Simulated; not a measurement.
**A basis-limit estimate, worked out**

An elementary step of CH₅BO₃, singlet (CH₅BO₃ ([CH3][O][B]([OH])[OH]) → BH₃O₂ ([OH][BH][OH]) + CH₂O ([CH2][O]); bonds formed: B1–H4; bonds broken: B1–O2, C3–H4). “Start” is the structure reached by relaxing down from the saddle towards the reactants; PBE0-D4/def2-TZVP structures. The saddle:

B1  (-0.608, -0.021, -0.031)
O2  (1.165, -0.647, -0.135)
C3  (1.283, 0.532, 0.270)
H4  (-0.264, 1.077, 0.500)
O5  (-0.996, 0.199, -1.332)
O6  (-1.172, -0.863, 0.903)
H7  (1.482, 1.355, -0.434)
H8  (1.513, 0.748, 1.326)
H9  (-1.338, -0.586, -1.764)
H10  (-1.065, -1.794, 0.698)
(Å)

Basis: def2-TZVPP and def2-QZVPP; cores frozen in the correlated methods.

Energies in eV:

| quantity | saddle | start |
| --- | --- | --- |
| Hartree–Fock, triple zeta (X = 3) | -7896.72975 | -7900.69744 |
| Hartree–Fock, quadruple zeta (X = 4) | -7897.10653 | -7901.07990 |
| MP2 correlation, X = 3 | -27.08680 | -26.71589 |
| MP2 correlation, X = 4 | -29.14460 | -28.79420 |
| CCSD(T) correlation, X = 3 | -28.69117 | -28.29191 |

(1) Work out the barrier at the basis limit: extrapolate Hartree–Fock as E(X) = E∞ + A exp(−7.88 √X) and the MP2 correlation as E(X) = E∞ + B X^−2.97 (the exponents that Neese and Valeev fitted for def2-TZVPP and QZVPP), then add CCSD(T) − MP2 in triple zeta.

T1 diagnostic: at most 0.016.

Results:

(1) Each step is linear, so take the differences first (saddle − start): Hartree–Fock 3.96769 (X = 3) and 3.97337 (X = 4); MP2 correlation -0.37091 and -0.35040; CCSD(T) correlation -0.39926.
Two points give E∞ = E(4) + w [E(4) − E(3)], with w = 1/(exp(7.88 (2 − √3)) − 1) = 0.1377 for Hartree–Fock and w = 1/((4/3)^2.97 − 1) = 0.7407 for the correlation.
Hartree–Fock: 3.97337 + 0.1377 × 0.00568 = 3.9742 eV.
MP2 correlation: -0.35040 + 0.7407 × 0.02051 = -0.3352 eV.
CCSD(T) − MP2: -0.39926 − (-0.37091) = -0.0283 eV.
Sum: 3.9742 + (-0.3352) + (-0.0283) = 3.6107 eV, or 83.26 kcal/mol. Plain CCSD(T) in triple zeta gives 3.5684 eV, so the larger basis shifts the result by 0.0423 eV.

Labels in which every atom is bracketed show which atoms are joined, not bond orders.

For scale, one of the runs: CCSD(T)/def2-TZVPP, 225 basis functions, launched by `dft run in.yaml --threads 4 --pin off --events-out ev --progress --plain --max-ram 9574MiB`. Hardware: 4 CPU threads of an AMD EPYC, shared host. Wall time 3.4 min; peak host memory 4 GiB.
